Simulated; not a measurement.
Program: an electronic-structure code.

The input (input.yaml):

```yaml
crystal:
  periodic: [false, false, false]
  atoms:
    - { symbol: "N", position_ang: [-1.188483, 1.077786, 0.325877] }
    - { symbol: Si, position_ang: [-0.323974, -0.413486, 0.281016] }
    - { symbol: As, position_ang: [1.833097, -0.243165, 1.255205] }
    - { symbol: C, position_ang: [0.02384, -1.084948, -1.497053] }
    - { symbol: O, position_ang: [-0.096217, -0.378267, -2.469153] }
    - { symbol: H, position_ang: [-0.74306, 1.908661, -0.049305] }
    - { symbol: H, position_ang: [-2.176912, 1.072024, 0.094032] }
    - { symbol: H, position_ang: [-1.113826, -1.451448, 1.012626] }
    - { symbol: H, position_ang: [1.301338, 0.678776, 2.346524] }
    - { symbol: H, position_ang: [2.175813, 0.929891, 0.339794] }
    - { symbol: H, position_ang: [0.373684, -2.152823, -1.618962] }
basis:
  gaussian: { orbitals: def2-SVP }
hamiltonian:
  xc: pbe0
  dispersion: d4
neb:
  order_check: false
  images: 5
  f_tol: 0.05
  max_iterations: 8
  initial_path: idpp
  final_atoms:
    - { symbol: "N", position_ang: [-1.18499555, 1.07928922, 0.32245417] }
    - { symbol: Si, position_ang: [-0.32214544, -0.41315022, 0.28083593] }
    - { symbol: As, position_ang: [1.83575795, -0.24128912, 1.25108277] }
    - { symbol: C, position_ang: [0.01986737, -1.0872728, -1.49778158] }
    - { symbol: O, position_ang: [-0.11115743, -0.3827589, -2.47017008] }
    - { symbol: H, position_ang: [-2.1723062, 1.07441552, 0.08540116] }
    - { symbol: H, position_ang: [-0.7363566, 1.90725088, -0.05535931] }
    - { symbol: H, position_ang: [-1.11124884, -1.4486186, 1.01687293] }
    - { symbol: H, position_ang: [1.30277871, 0.66269042, 2.35687578] }
    - { symbol: H, position_ang: [2.16883729, 0.9457644, 0.35039869] }
```

Command:

```bash
$ dft run input.yaml --threads 2 --pin off --max-ram 3072MiB --backend cpu --events-out ev --progress --plain --runs-dir out
```

Q: What happens when this is run?

A: The input was rejected before any iteration.

```
Error: invalid value for `neb.final_atoms`: lists 10 atoms but crystal.atoms has 11 — the final endpoint must contain the same atoms in the same order
```

The PBE0-D4/def2-SVP path search behind this (11 atoms in its input) lasted 0.02 s of wall time on 2 threads of AMD EPYC 9R45 (Zen 5). The host was shared with other jobs. The program was a development build.
